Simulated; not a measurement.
All values below come from frozen-core CCSD(T)/cc-pVTZ // B3LYP-D3(BJ)/def2-TZVP run with an electronic-structure code. The geometry is that of the parent before the electron was removed. Warnings of the run: other_roots.

Input:
```yaml
crystal:
  periodic: [false, false, false]
  atoms:
    - { symbol: O, position_ang: [-1.510133, 0.000726, 0.000005] }
    - { symbol: Si, position_ang: [0.0, 0.000008, 0.0] }
    - { symbol: O, position_ang: [1.510133, -0.000735, -0.000005] }
basis:
  gaussian: { orbitals: cc-pVTZ }
correlation:
  method: ccsd_t
total_charge: 1
magnetization:
  spin_polarized: true
  initial_magnetization: 1
```

Output:

```
WARN dft: RAYON_NUM_THREADS=2 ignored (pool sized by the plan → 2); use --threads N
Functional definition: HF
578 factors; integrals over basis functions are off by at most 1.4e-3 eV
mean field evaluation 1: about -11918.5931 eV, gradient 4.5e1 eV
mean field evaluation 2: about -11918.6050 eV, gradient 4.5e1 eV
mean field evaluation 4: about -11926.4793 eV, gradient 3.4e0 eV
mean field evaluation 8: about -11926.8608 eV, gradient 2.0e-1 eV
mean field evaluation 16: about -11926.8634 eV, gradient 2.2e-3 eV
mean field evaluation 32: about -11926.8833 eV, gradient 6.5e-4 eV
mean field evaluation 64: about -11926.8499 eV, gradient 1.1e0 eV
mean field evaluation 96: about -11926.8833 eV, gradient 4.7e-3 eV
mean field evaluation 128: about -11926.9152 eV, gradient 2.1e-1 eV
mean field evaluation 160: about -11924.6218 eV, gradient 3.4e0 eV
mean field evaluation 192: about -11925.5088 eV, gradient 1.8e-1 eV
mean field evaluation 224: about -11926.8833 eV, gradient 6.6e-5 eV
mean field evaluation 256: about -11926.8833 eV, gradient 1.4e-5 eV
mean field evaluation 288: about -11926.8831 eV, gradient 8.8e-2 eV
mean field evaluation 320: about -11926.8829 eV, gradient 1.6e-1 eV
mean field evaluation 352: about -11926.8833 eV, gradient 2.1e-4 eV
mean field evaluation 384: about -11926.8833 eV, gradient 2.0e-6 eV
mean field evaluation 416: about -11926.8729 eV, gradient 7.2e-1 eV
mean field evaluation 448: about -11925.5073 eV, gradient 4.0e-1 eV
mean field evaluation 480: about -11926.9188 eV, gradient 7.2e-4 eV
mean field evaluation 512: about -11925.4449 eV, gradient 5.1e-1 eV
mean field evaluation 544: about -11924.7332 eV, gradient 1.2e0 eV
mean field evaluation 576: about -11926.9188 eV, gradient 1.7e-3 eV
mean field evaluation 608: about -11924.7626 eV, gradient 2.2e-4 eV
mean field evaluation 640: about -11924.8184 eV, gradient 8.6e-4 eV
mean field evaluation 672: about -11924.4563 eV, gradient 2.1e0 eV
mean field evaluation 704: about -11924.3825 eV, gradient 4.6e0 eV
mean field evaluation 736: about -11922.4891 eV, gradient 4.7e0 eV
mean field evaluation 768: about -11923.0997 eV, gradient 1.7e1 eV
mean field evaluation 800: about -11920.9395 eV, gradient 8.9e-1 eV
mean field evaluation 832: about -11924.5088 eV, gradient 1.5e-2 eV
mean field evaluation 864: about -11926.4793 eV, gradient 3.4e0 eV
mean field evaluation 896: about -11918.2851 eV, gradient 2.1e0 eV
mean field evaluation 928: about -11918.2661 eV, gradient 8.9e-4 eV
mean field evaluation 960: about -11922.0379 eV, gradient 5.3e0 eV
mean field evaluation 992: about -11921.1956 eV, gradient 9.6e-3 eV
mean field evaluation 1024: about -11925.2409 eV, gradient 5.8e0 eV
mean field evaluation 1056: about -11924.1695 eV, gradient 6.9e0 eV
mean field evaluation 1088: about -11925.5098 eV, gradient 1.9e-1 eV
mean field evaluation 1120: about -11926.8327 eV, gradient 1.5e0 eV
mean field evaluation 1152: about -11924.6093 eV, gradient 1.5e-1 eV
mean field -11926.91882267 eV, -438.3061823771 hartree, gradient 1.6e-6 eV, S^2 0.775670; 26 other end points of the search recorded, 0 dependent functions left out
determinant -11926.91882267 eV, -438.3061823771 hartree, with singles and doubles -11941.16321606 eV, -438.8296541792 hartree
determinant -11926.88333088 eV, -438.3048780780 hartree, with singles and doubles -11941.22125799 eV, -438.8317871806 hartree
determinant -11926.88331467 eV, -438.3048774824 hartree, with singles and doubles -11941.22256994 eV, -438.8318353937 hartree
determinant -11926.87667132 eV, -438.3046333437 hartree, with singles and doubles -11941.22053051 eV, -438.8317604462 hartree
determinant -11926.86335194 eV, -438.3041438654 hartree, with singles and doubles -11941.28220923 eV, -438.8340270975 hartree
determinant -11925.50953415 eV, -438.2543919794 hartree, with singles and doubles -11939.94109388 eV, -438.7847420174 hartree
determinant -11924.81844370 eV, -438.2289948738 hartree, with singles and doubles -11937.44409037 eV, -438.6929788307 hartree
determinant -11924.76260675 eV, -438.2269429038 hartree, with singles and doubles -11937.37378849 eV, -438.6903952844 hartree
determinant -11924.63972780 eV, -438.2224271856 hartree, with singles and doubles -11937.27667276 eV, -438.6868263472 hartree
determinant -11924.50879581 eV, -438.2176155237 hartree, with singles and doubles -11937.10311795 eV, -438.6804483256 hartree
determinant -11924.37353400 eV, -438.2126447438 hartree, with singles and doubles -11939.88265226 eV, -438.7825943274 hartree
determinant -11926.91882267 eV, -438.3061823771 hartree, with singles and doubles -11941.13936949 eV, -438.8287778339 hartree
determinant -11926.88333088 eV, -438.3048780780 hartree, with singles and doubles -11941.24785771 eV, -438.8327647024 hartree
determinant -11926.88331467 eV, -438.3048774824 hartree, with singles and doubles -11941.24786483 eV, -438.8327649641 hartree
determinant -11926.87667132 eV, -438.3046333437 hartree, with singles and doubles -11941.23138593 eV, -438.8321593756 hartree
determinant -11926.86335194 eV, -438.3041438654 hartree, with singles and doubles -11941.29994028 eV, -438.8346787015 hartree
determinant -11926.91882267 eV, -438.3061823771 hartree, with singles and doubles -11941.21117842 eV, -438.8314167633 hartree
determinant -11926.88333088 eV, -438.3048780780 hartree, with singles and doubles -11941.28652602 eV, -438.8341857367 hartree
determinant -11926.88331467 eV, -438.3048774824 hartree, with singles and doubles -11941.28653051 eV, -438.8341859017 hartree
determinant -11926.87667132 eV, -438.3046333437 hartree, with singles and doubles -11941.27665015 eV, -438.8338228048 hartree
determinant -11926.86335194 eV, -438.3041438654 hartree, with singles and doubles -11941.31637151 eV, -438.8352825381 hartree
7 core orbitals not correlated
reference -11926.86335194 eV, -438.3041438654 hartree; 8, 7 occupied and 79, 80 virtual orbitals, 578 factors
second order -13.50466308 eV of doubles, -0.00000000 eV of singles
cycle   1  -13.38198174 eV  change   -2.7e-2 eV  update   1.5e-1
cycle   2  -14.03090911 eV  change   -6.5e-1 eV  update   6.5e-2
cycle   3  -14.42666328 eV  change   -4.0e-1 eV  update   5.3e-2
cycle   4  -14.44121670 eV  change   -1.5e-2 eV  update   1.7e-2
cycle   5  -14.43658830 eV  change    4.6e-3 eV  update   7.1e-3
cycle   6  -14.45136762 eV  change   -1.5e-2 eV  update   3.2e-3
cycle   7  -14.45149399 eV  change   -1.3e-4 eV  update   1.6e-3
cycle   8  -14.45249550 eV  change   -1.0e-3 eV  update   5.9e-4
cycle   9  -14.45309467 eV  change   -6.0e-4 eV  update   1.8e-4
cycle  10  -14.45293454 eV  change    1.6e-4 eV  update   6.2e-5
cycle  11  -14.45301142 eV  change   -7.7e-5 eV  update   2.6e-5
cycle  12  -14.45300816 eV  change    3.3e-6 eV  update   1.1e-5
perturbative correction -0.74676530 eV, -0.0274431187 hartree
WARN: these amplitudes may be one of several solutions (largest doubles amplitude 0.11, level shift 0.53 eV)
Total energy: -11942.06312540 eV, -438.8627252375 hartree
```

The S^2 in the log is that of the lowest Hartree–Fock determinant. The coupled-cluster reference for this SiO2+ doublet is a slightly higher, spin-contaminated determinant (S^2 1.09, against 0.75 for a pure doublet), and the T1 diagnostic is large (0.059), so the single-reference CCSD(T) energy should be taken with caution.

Cost: about 4 core-minutes (a rough figure).
